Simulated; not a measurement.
Results of a calculation; reference values are marked as such.
Problem. Coulomb parameter of the 3d shell of neutral chromium in the model configuration [Ar] 3d5 4s1, as a second difference U = [E(n + 0.25) + E(n - 0.25) - 2 E(n)] / (0.25)^2 with all orbitals relaxed. "Bare": the charge of the atom changes with n. "Screened": the 4s shell takes up the change at fixed total charge, which measures U(3d,3d) + U(4s,4s) - 2 U(3d,4s). Code: a radial shooting solver on a logarithmic mesh with Libxc functionals. Model: Dirac Kohn-Sham, BLYP, spin-unpolarised, spherical densities, finite nucleus; open shells are shared between the two j in proportion to 2j + 1; Fermi nuclear charge, rms radius 3.6452 fm. Estimate both.

Solution. U(bare) = 8.508 eV, U(screened by 4s) = 1.621 eV. The step up makes a negative ion, whose loosely bound charge lowers the bare value.

Run times: 5 timed runs behind this took 0.1 to 0.16 s of wall time each (median 0.11 s), on one thread (processor not recorded).
